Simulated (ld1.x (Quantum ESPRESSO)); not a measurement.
## Mg (Z = 12): ultrasoft pseudisation with LDA (PZ), scalar-relativistic reference atom.

ld1.x (Quantum ESPRESSO) 7.5 was run on this input:

```
&input
   title='Mg', zed=12., rel=1, dft='PZ', iswitch=3,
   config='[Ne] 3s1.5 3p0 3d-2',
   nld=3, rlderiv=3.00, eminld=-6.0, emaxld=5.0, deld=0.02
 /
 &inputp
   pseudotype=3, tm=.true., lloc=-2, rcloc=2.75,
   nlcc=.true., new_core_ps=.true., rcore=0.80,
   which_augfun='PSQ', rmatch_augfun_nc=.true.,
   file_pseudopw='Mg.UPF', file_wfcaegen='ae.wfc', file_wfcncgen='nc.wfc', file_beta='beta', file_chi='chi', file_wfcusgen='us.wfc'
 /
6
3S  1  0   1.50   0.00  2.35  2.75  0.0
3S  1  0   0.00  -0.25  2.35  2.75  0.0
2P  2  1   6.00   0.00  1.00  1.15  0.0
3P  3  1   0.00   0.00  1.00  1.15  0.0
3D  3  2  -2.00  -0.10  1.85  2.55  0.0
3D  3  2  -2.00   0.45  1.85  2.55  0.0
 &test
   configts(1)='2p6 3s1.5 3p0'
 /
```

Command:

```bash
ld1.x < Mg.in > Mg.out
```

Resulting log (shortened: banner, matrices, multipoles, cross overlaps and the repeated all-electron block are left out):

```
Program LD1 v.7.5
     --------------------------- All-electron run ----------------------------

     Mg
     scalar relativistic calculation

     atomic number is 12.00
     dft =PZ   lsd =0 sic =0 latt =0  beta=0.20 tr2=1.0E-14
     Exchange-correlation= PZ
                           (   1   1   0   0   0   0   0)
     mesh =1129 r(mesh) = 100.99726 a.u. xmin = -7.00 dx = 0.01250
     1 Ry =  13.60569312 eV, c = 137.03599908

     n l     nl                  e(Ry)          e(Ha)          e(eV)
     1 0     1S 1( 2.00)       -92.4440       -46.2220     -1257.7645
     2 0     2S 1( 2.00)        -6.1420        -3.0710       -83.5663
     2 1     2P 1( 6.00)        -3.7478        -1.8739       -50.9910
     3 0     3S 1( 1.50)        -0.5903        -0.2952        -8.0319
     3 1     3P 1( 0.00)        -0.3025        -0.1512        -4.1151

     final scf error:  1.2E-15 reached in  22 iterations

     Etot =    -398.672518 Ry,    -199.336259 Ha,   -5424.215932 eV

     Ekin =     398.675987 Ry,     199.337994 Ha,    5424.263137 eV
     Encl =    -954.578182 Ry,    -477.289091 Ha,  -12987.697804 eV
     Eh   =     187.994695 Ry,      93.997347 Ha,    2557.798126 eV
     Exc  =     -30.765018 Ry,     -15.382509 Ha,    -418.579391 eV

     normalization and overlap integrals

     s(1S/1S) =  1.000000  <r> =   0.1311  <r2> =    0.0232  r(max) =   0.0854
     s(2S/2S) =  1.000000  <r> =   0.7005  <r2> =    0.5915  r(max) =   0.5502
     s(2P/2P) =  1.000000  <r> =   0.6899  <r2> =    0.6126  r(max) =   0.4796
     s(3S/3S) =  1.000000  <r> =   2.9349  <r2> =   10.0124  r(max) =   2.4354
     s(3P/3P) =  1.000000  <r> =   3.8400  <r2> =   17.3200  r(max) =   3.1271

     ------------------------ End of All-electron run ------------------------

     --------------------- Generating US pseudopotential ---------------------

      Generating local potential from pseudized AE potential:
      Matching radius rcloc =   2.7500
      Enforcing V''(0)=0 (lloc=-2)

      Local pseudo, rcloc= 2.760 Estimated cut-off energy=     3.84 Ry

      Computing core charge for nlcc:

       r > 0.80 : true rho core
      Core charge pseudized with two Bessel functions
      Integrated core pseudo-charge :   2.31
      Wfc-us  3S rcutus= 2.760  Estimated cut-off energy=     6.04 Ry
      Wfc-us  3S rcutus= 2.760  Estimated cut-off energy=     6.79 Ry
      Wfc-us  2P rcutus= 1.150  Estimated cut-off energy=    61.64 Ry
      Wfc-us  3P rcutus= 1.150  Estimated cut-off energy=   115.47 Ry
      Wfc-us  3D rcutus= 2.560  Estimated cut-off energy=    15.91 Ry
      Wfc-us  3D rcutus= 2.560  Estimated cut-off energy=    16.60 Ry

     Q pseudized with Bessel functions
     Expected ecutrho=     434.7370 due to l1=  1   l2=  2

     ------------------- End of pseudopotential generation -------------------

     Computing logarithmic derivative in   2.99326
     Computing logarithmic derivative in   2.99326
     Computing the partial wave expansion
     R is outside the sphere for l=    0 j= 0.00
     R is outside the sphere for l=    0 j= 0.00
     R is outside the sphere for l=    1 j= 0.00
     R is outside the sphere for l=    1 j= 0.00
     R is outside the sphere for l=    2 j= 0.00
     R is outside the sphere for l=    2 j= 0.00

     ---------------------- Testing the pseudopotential ----------------------

     Mg
     scalar relativistic calculation

     atomic number is 12.00   valence charge is  8.00
     dft =PZ   lsd =0 sic =0 latt =0  beta=0.20 tr2=1.0E-14
     mesh =1129 r(mesh) = 100.99726 xmin = -7.00 dx = 0.01250

     n l     nl             e AE (Ry)        e PS (Ry)    De AE-PS (Ry)
     2 1     2P   1( 6.00)       -3.74777       -3.74777       -0.00000
     1 0     3S   1( 1.50)       -0.59033       -0.59034        0.00000
     3 1     3P   1( 0.00)       -0.30245       -0.30245       -0.00000

     eps = 5.2E-16  iter =  3

     Etot =    -398.672518 Ry,    -199.336259 Ha,   -5424.215932 eV
     Etotps =   -79.890257 Ry,     -39.945128 Ha,   -1086.962317 eV

     Ekin =      28.112760 Ry,      14.056380 Ha,     382.493581 eV
     Encl =    -106.557984 Ry,     -53.278992 Ha,   -1449.795228 eV
     Ehrt =      55.708738 Ry,      27.854369 Ha,     757.955993 eV
     Ecxc =     -17.208383 Ry,      -8.604191 Ha,    -234.131977 eV
     (Ecc =      -3.192865 Ry,      -1.596432 Ha,     -43.441140 eV)
     Epseu=     -39.945388 Ry,     -19.972694 Ha,    -543.484686 eV

     ---------------------- End of pseudopotential test ----------------------
```

Generation and configuration tests took about 0.91 s on one core of a shared server CPU.

Transferability test of the new file with ld1.x, input:

```
&input
   title='Mg', zed=12., rel=1, dft='PZ', iswitch=2,
   config='[Ne] 3s1.5 3p0 3d-2'
 /
 &test
   file_pseudo='Mg.UPF', nconf=10,
   configts(1)='2p6 3s1.5 3p0',
   configts(2)='2p6 3s2 3p0',
   configts(3)='2p6 3s1 3p0',
   configts(4)='2p6 3s0 3p0',
   configts(5)='2p6 3s0 3p2',
   configts(6)='2p6 3s0 3p1',
   configts(7)='2p6 3s1 3p1',
   configts(8)='2p5 3s2 3p0',
   configts(9)='2p6 3s1.5 3p0', lsdts(9)=1,
   configts(10)='2p6 3s1 3p0', lsdts(10)=1
 /
```

```bash
ld1.x < Mg.test.in > Mg.test.out
```

Pseudopotential blocks of its output, shortened (energy terms left out; the distinct warnings before each block abridged to one line each):

```
     ---------------------- Testing the pseudopotential ----------------------

     n l     nl             e AE (Ry)        e PS (Ry)    De AE-PS (Ry)
     2 1     2P   1( 6.00)       -3.74777       -3.74777       -0.00000
     1 0     3S   1( 1.50)       -0.59033       -0.59034        0.00000
     3 1     3P   1( 0.00)       -0.30245       -0.30245       -0.00000

     eps = 5.2E-16  iter =  3

     Etot =    -398.672518 Ry,    -199.336259 Ha,   -5424.215932 eV
     Etotps =   -79.890257 Ry,     -39.945128 Ha,   -1086.962317 eV

     ---------------------- End of pseudopotential test ----------------------

          Warning: n=2, l=1 expected 0 nodes, found 1
     ---------------------- Testing the pseudopotential ----------------------

     n l     nl             e AE (Ry)        e PS (Ry)    De AE-PS (Ry)
     2 1     2P   1( 6.00)       -3.43345       -3.43572        0.00227
     1 0     3S   1( 2.00)       -0.35187       -0.35183       -0.00004
     3 1     3P   1( 0.00)       -0.10122       -0.10123        0.00001

     eps = 1.2E-16  iter = 11

     Etot =    -398.907132 Ry,    -199.453566 Ha,   -5427.408021 eV
     Etotps =   -80.124868 Ry,     -40.062434 Ha,   -1090.154360 eV
     dEtot_ae =      -0.234614 Ry
     dEtot_ps =      -0.234611 Ry,   Delta E=      -0.000003 Ry

     ---------------------- End of pseudopotential test ----------------------

          ---------------------- Testing the pseudopotential ----------------------

     n l     nl             e AE (Ry)        e PS (Ry)    De AE-PS (Ry)
     2 1     2P   1( 6.00)       -4.10233       -4.09825       -0.00408
     1 0     3S   1( 1.00)       -0.84725       -0.84732        0.00007
     3 1     3P   1( 0.00)       -0.52653       -0.52649       -0.00005

     eps = 2.3E-15  iter =  7

     Etot =    -398.313724 Ry,    -199.156862 Ha,   -5419.334302 eV
     Etotps =   -79.531442 Ry,     -39.765721 Ha,   -1082.080397 eV
     dEtot_ae =       0.358793 Ry
     dEtot_ps =       0.358814 Ry,   Delta E=      -0.000021 Ry

     ---------------------- End of pseudopotential test ----------------------

          ---------------------- Testing the pseudopotential ----------------------

     n l     nl             e AE (Ry)        e PS (Ry)    De AE-PS (Ry)
     2 1     2P   1( 6.00)       -4.91191       -4.89251       -0.01940  !
     1 0     3S   1( 0.00)       -1.31767       -1.31922        0.00155
     3 1     3P   1( 0.00)       -0.92643       -0.92663        0.00020

     eps = 2.9E-15  iter = 28

     Etot =    -397.207687 Ry,    -198.603844 Ha,   -5404.285897 eV
     Etotps =   -78.425050 Ry,     -39.212525 Ha,   -1067.027169 eV
     dEtot_ae =       1.464831 Ry
     dEtot_ps =       1.465206 Ry,   Delta E=      -0.000376 Ry

     ---------------------- End of pseudopotential test ----------------------
```

The test run then stopped with an error in chargeps: “negative rho”.
